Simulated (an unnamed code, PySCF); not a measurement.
Energy difference R1 → P1 + 0.5 P2, each structure at its B3LYP-D3(BJ)/def2-TZVP stationary point, reached from a drawn start (curvature not checked).
P1, ORe (SMILES [O]=[Re]) (charge 0, multiplicity 6, Z-matrix in Å and degrees):
```
Re
O 1 1.7451
```
R1, O2Re (SMILES [O]=[Re]=[O]) (charge 0, multiplicity 4, Z-matrix in Å and degrees):
```
Re
O 1 1.7157
O 1 1.7158 2 132.61
```
P2: O2 (SMILES O=O), charge 0, multiplicity 3.

| level | reaction energy (kcal/mol) | cost |
|---|---|---|
| HF/def2-SVP | 36.19 | - |
| HF/def2-TZVPP | 44.15 | - |
| HF/def2-QZVPP | 44.13 | - |
| PBE/def2-TZVPP | 103.27 | ×1 |
| PBE-D3(BJ)/def2-TZVPP | 103.69 | ×1 |
| PBE-D4/def2-TZVPP | 103.74 | ×1 |
| BLYP/def2-TZVPP | 105.60 | ×1 |
| BLYP-D3(BJ)/def2-TZVPP | 106.64 | ×1 |
| BLYP-D4/def2-TZVPP | 106.60 | ×1 |
| revPBE/def2-TZVPP | 99.07 | ×1 |
| r2SCAN/def2-TZVPP | 95.68 | ×2 |
| r2SCAN-D3(BJ)/def2-TZVPP | 95.80 | ×2 |
| r2SCAN-D4/def2-TZVPP | 95.79 | ×2 |
| B97M-V/def2-TZVPP | 97.49 | ×2 |
| B3LYP-D4/def2-TZVPP | 98.63 | ×1 |
| PBE0/def2-TZVPP | 92.05 | ×0.8 |
| PBE0-D3(BJ)/def2-TZVPP | 92.45 | ×0.8 |
| PBE0-D4/def2-TZVPP | 92.46 | ×0.8 |
| BHLYP/def2-TZVPP | 85.39 | ×1 |
| BHLYP-D3(BJ)/def2-TZVPP | 86.21 | ×1 |
| BHLYP-D4/def2-TZVPP | 86.09 | ×1 |
| CAM-B3LYP/def2-TZVPP | 97.37 | ×1 |
| CAM-B3LYP-D3(BJ)/def2-TZVPP | 97.79 | ×1 |
| wB97M-V/def2-TZVPP | 94.94 | ×3 |
| B2PLYP/def2-TZVPP | 104.08 | ×3 |
| B2PLYP-D3(BJ)/def2-TZVPP | 104.55 | ×3 |
| B2PLYP-D4/def2-TZVPP | 104.40 | ×3 |
| MP2/def2-SVP | 83.44 | - |
| MP2/def2-TZVPP | 101.40 | - |
| MP2/def2-QZVPP | 104.02 | - |
| MP2/CBS(def2-TZVPP, def2-QZVPP) | 105.95 | - |
| SCS-MP2/def2-SVP | 85.46 | - |
| SCS-MP2/def2-TZVPP | 105.61 | - |
| SCS-MP2/def2-QZVPP | 108.85 | - |
| CCSD/def2-TZVPP | 88.60 | - |
| CCSD/def2-QZVPP | 89.94 | - |
| CCSD(T)/def2-SVP | 87.72 | ×2 |
| CCSD(T)/def2-TZVPP | 97.56 | ×10 |
| CCSD(T)/def2-QZVPP | 99.09 | ×40 |
| CCSD(T)/CBS(def2-TZVPP, def2-QZVPP) | 100.22 | ×50 |

P less R. No zero-point or thermal terms; open shells are unrestricted; no spin–orbit coupling. The spin states of the d-block species are the ones drawn and need not be the lowest.

Frozen-core correlation throughout. CBS: X⁻³ extrapolation of the correlation energy, Hartree–Fock from the larger set.

Doubts at one or more of the structures used: a spin-contaminated determinant (HF/def2-SVP, HF/def2-TZVPP, HF/def2-QZVPP, MP2/def2-SVP, MP2/def2-TZVPP, MP2/def2-QZVPP, MP2/CBS(def2-TZVPP, def2-QZVPP), SCS-MP2/def2-SVP, SCS-MP2/def2-TZVPP, SCS-MP2/def2-QZVPP, CCSD/def2-TZVPP, CCSD/def2-QZVPP, CCSD(T)/def2-SVP, CCSD(T)/def2-TZVPP, CCSD(T)/def2-QZVPP, CCSD(T)/CBS(def2-TZVPP, def2-QZVPP)); T1 above 0.05 (CCSD/def2-TZVPP, CCSD/def2-QZVPP, CCSD(T)/def2-SVP, CCSD(T)/def2-TZVPP, CCSD(T)/def2-QZVPP, CCSD(T)/CBS(def2-TZVPP, def2-QZVPP)); a doubt about the state reached (CCSD(T)/def2-SVP).

Codes used: unnamed code (Gaussian basis) for Hartree–Fock, density functionals and correlated methods; PySCF for the D3/D4 terms. Each number belongs to the level named beside it. Elements past Kr take the def2 small-core potentials, without spin–orbit coupling.

Costs are rough ratios of core time to PBE/def2-TZVPP (about 6 s over the structures, on one shared machine); a dash marks a level with no comparable run of its own.

The unnamed code is a first-principles code.
